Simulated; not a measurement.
The numbers below are computed, except where a source is named.
Valence configurations of Bk2+ (all share [Rn]). Level of theory: Dirac Kohn-Sham, PBE, spin-unpolarised, spherical densities, finite nucleus; open shells fill j = l - 1/2 first; Fermi nuclear charge, rms radius 5.82 fm (estimated from 0.836 A^(1/3) + 0.57 fm) (a radial shooting solver on a logarithmic mesh with Libxc functionals). Energies are relative to 5f9; eigenvalues in eV.

valence	E (eV)	e(5f5/2)	e(5f7/2)	e(6d3/2)	e(7p1/2)	e(7p3/2)
5f9	0.000	-18.030	-16.571	-	-	-
5f8.5 6d0.5	1.788	-19.892	-18.389	-14.238	-	-
5f8.5 7p0.5	3.251	-21.244	-19.735	-	-12.103	-
5f7.5 6d0.5 7s1	6.550	-25.648	-24.047	-16.807	-	-
5f7 7s2	10.589	-29.716	-28.061	-	-	-
5f7 6d2	10.806	-25.819	-24.181	-16.224	-	-
5f6 6d2 7p1	25.336	-32.926	-	-19.573	-13.948	-
5f6.5 6d0.5 7p2	25.470	-33.742	-32.037	-20.915	-14.920	-
5f6 7s2 7p1	27.710	-37.121	-	-	-15.381	-
5f6 7p3	40.648	-39.600	-	-	-16.592	-14.239

NIST lists [Rn] 5f9 as the ground configuration; this level of theory agrees among the configurations tried. The energies are those of spherical spin-averaged densities, not of single terms.

Time and hardware: 10 timed runs behind this took 0.19 to 0.25 s of wall time each (median 0.21 s), on one thread (processor not recorded).
